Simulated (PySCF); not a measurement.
Species: `C[C@@H]1CC[P@@]1(=O)N(C)C`. The columns A, B, C and D hold Mulliken, IAO, Hirshfeld and ESP-fitted charges (e) of one PBE0/pcSseg-1 density (PySCF), in a shuffled order. Coordinates in Å (GFN2-xTB); the density's dipole moment is (1.19, 3.11, 2.12) D.

```tsv
atom	x	y	z	A	B	C	D
C1	-2.401	-0.899	1.015	-0.412	-0.120	-0.190	-0.474
C2	-1.219	0.035	0.837	-0.371	-0.073	-0.595	+0.192
C3	-1.547	1.329	0.054	-0.267	-0.074	-0.148	-0.153
C4	-0.802	1.038	-1.266	-0.549	-0.127	-0.463	-0.314
P5	-0.081	-0.522	-0.553	+1.593	+0.455	+1.163	+0.685
O6	-0.339	-1.795	-1.223	-0.904	-0.385	-0.603	-0.603
N7	1.536	-0.287	-0.211	-0.494	-0.123	-0.808	-0.120
C8	2.009	0.861	0.521	-0.298	-0.064	-0.064	-0.512
C9	2.476	-1.375	-0.342	-0.307	-0.069	-0.064	-0.307
H10	-2.839	-1.131	0.046	+0.146	+0.041	+0.119	+0.147
H11	-2.078	-1.834	1.468	+0.150	+0.044	+0.127	+0.121
H12	-3.162	-0.445	1.649	+0.138	+0.040	+0.117	+0.107
H13	-0.747	0.228	1.802	+0.138	+0.035	+0.138	-0.010
H14	-1.158	2.217	0.553	+0.136	+0.037	+0.129	+0.040
H15	-2.619	1.464	-0.087	+0.141	+0.042	+0.129	+0.078
H16	-0.117	1.818	-1.590	+0.151	+0.041	+0.146	+0.090
H17	-1.472	0.804	-2.092	+0.165	+0.049	+0.162	+0.125
H18	1.221	1.606	0.582	+0.142	+0.047	+0.122	+0.189
H19	2.317	0.588	1.537	+0.130	+0.039	+0.110	+0.159
H20	2.871	1.300	0.010	+0.141	+0.044	+0.119	+0.177
H21	2.831	-1.721	0.634	+0.124	+0.036	+0.100	+0.118
H22	3.340	-1.056	-0.933	+0.134	+0.040	+0.108	+0.119
H23	1.978	-2.196	-0.854	+0.175	+0.046	+0.147	+0.146
```

Question: Which column most likely holds the ESP-fitted charges?

Answer: D. Σ q r misses the density's dipole by 0.03 D (D), 0.58 D (A), 0.87 D (C), 1.12 D (B). Charges fitted to the outside potential are the only set here that is tied to the molecule's multipoles.

Question: And the Hirshfeld charges?

Answer: B. The mean sizes are 0.090 e (B), 0.217 e (D), 0.255 e (C), 0.313 e (A), and Hirshfeld charges are commonly the smallest of these schemes.

As computed, A = IAO, B = Hirshfeld, C = Mulliken, D = ESP-fitted. Hydrogens on carbon: IAO +0.12 to +0.18, Hirshfeld +0.04 to +0.05, Mulliken +0.10 to +0.16, ESP-fitted -0.01 to +0.19 e.

The ESP scheme is a least-squares fit of atom-centred charges to the potential on four shells outside the van der Waals surface, with the total charge fixed. The IAO scheme projects the occupied orbitals on a minimal set of polarised atomic orbitals and counts the electrons in each atom's part of it.

Geometry: GFN2-xTB, one conformer, isolated molecule.

Shape of the structure used: `[CH3:1][C@@H:2]1[CH2:3][CH2:4][P@@:5]1(=[O:6])[N:7]([CH3:8])[CH3:9]`: C4–P5–N7–C8 49°.

Cost: the PBE0/pcSseg-1 NMR shielding run behind this (23 atoms in its input) needed 2.4 min on one thread (processor not recorded).
